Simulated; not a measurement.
Values are calculated unless marked as measured or tabulated.
Species: the einsteinium ion Es2+. Configuration: [Rn] 5f10.5 6d0.5 (fractional occupations, a model configuration).

Level of theory: scalar-relativistic Kohn-Sham, PBE, spin-polarised, spherical densities, finite nucleus; open shells are filled with parallel spins first (spin-orbit coupling, left out, can overturn this in heavy ions); Fermi nuclear charge, rms radius 5.85 fm (estimated from 0.836 A^(1/3) + 0.57 fm) (a radial shooting solver on a logarithmic mesh with Libxc functionals).

Energy parts (hartree):
| part | energy |
|---|---|
| total | -33793.7682 |
| kinetic | 41065.7487 |
| electron-nucleus | -86710.5623 |
| Hartree | 12390.6935 |
| exchange-correlation | -539.6481 |

Orbitals (lengths in bohr, moments of r in powers of bohr):
orbital,occ.,eigenvalue (hartree),<r>,<1/r>,<r^2>,<r^4>
1s down,1,-5108.312,0.01220,140.8,0.0002114,1.312e-07
1s up,1,-5108.312,0.01220,140.8,0.0002114,1.312e-07
2s up,1,-983.5943,0.05115,33.26,0.003125,0.00001729
2s down,1,-983.5934,0.05115,33.26,0.003125,0.00001729
2p up,3,-794.5196,0.04873,26.56,0.002917,0.00001707
2p down,3,-794.5187,0.04873,26.56,0.002917,0.00001707
3s up,1,-254.5139,0.1322,12.16,0.02005,0.0006077
3s down,1,-254.4962,0.1322,12.16,0.02005,0.0006077
3p up,3,-202.8970,0.1382,10.31,0.02219,0.0007703
3p down,3,-202.8782,0.1382,10.31,0.02219,0.0007702
3d up,5,-163.0190,0.1262,9.474,0.01861,0.0006015
3d down,5,-163.0041,0.1262,9.474,0.01860,0.0006014
4s up,1,-67.96607,0.2841,5.332,0.09107,0.01183
4s down,1,-67.95479,0.2841,5.331,0.09107,0.01183
4p up,3,-51.15206,0.3093,4.593,0.1086,0.01709
4p down,3,-51.14279,0.3093,4.593,0.1086,0.01709
4d up,5,-35.96363,0.3197,4.144,0.1175,0.02104
4d down,5,-35.95319,0.3197,4.144,0.1174,0.02102
4f up,7,-20.50816,0.3100,3.806,0.1117,0.02165
4f down,7,-20.49133,0.3100,3.806,0.1116,0.02161
5s up,1,-16.02970,0.5783,2.460,0.3737,0.1948
5s down,1,-15.97645,0.5776,2.464,0.3728,0.1939
5p up,3,-10.66330,0.6552,2.094,0.4816,0.3296
5p down,3,-10.59541,0.6543,2.098,0.4804,0.3280
5d up,5,-5.49647,0.7576,1.757,0.6515,0.6375
5d down,5,-5.41767,0.7567,1.761,0.6502,0.6360
6s up,1,-2.76685,1.269,1.046,1.800,4.668
6s down,1,-2.69509,1.274,1.041,1.816,4.759
6p up,3,-1.51432,1.599,0.8073,2.881,12.49
6p down,3,-1.45889,1.612,0.7998,2.929,12.96
5f up,7,-0.81333,1.115,1.198,1.522,4.995
5f down,3.5,-0.73577,1.130,1.188,1.575,5.525
7s up,0,-0.60122,3.220,0.3889,11.56,193.4
7s down,0,-0.57495,3.229,0.3871,11.61,194.4
6d up,0.5,-0.52236,2.584,0.4890,7.731,101.4
6d down,0,-0.48995,2.623,0.4800,7.957,106.9
7p up,0,-0.39276,4.234,0.2932,19.96,570.4

The highest occupied level is 6d up at -14.214 eV. The configuration is held as typed, so some empty levels lie below it. The spin density at the nucleus is -19.79 e/bohr^3 (1s 0.02, 2s -2.56, 3s -16.61, 4s 15.97, 5s -55.35, 6s 38.75). Spin moment in Bohr magnetons: 4.

Cost: the run behind this took 0.48 s of wall time on one thread of Arm Neoverse N1. The host was shared with other jobs, which can slow a run.
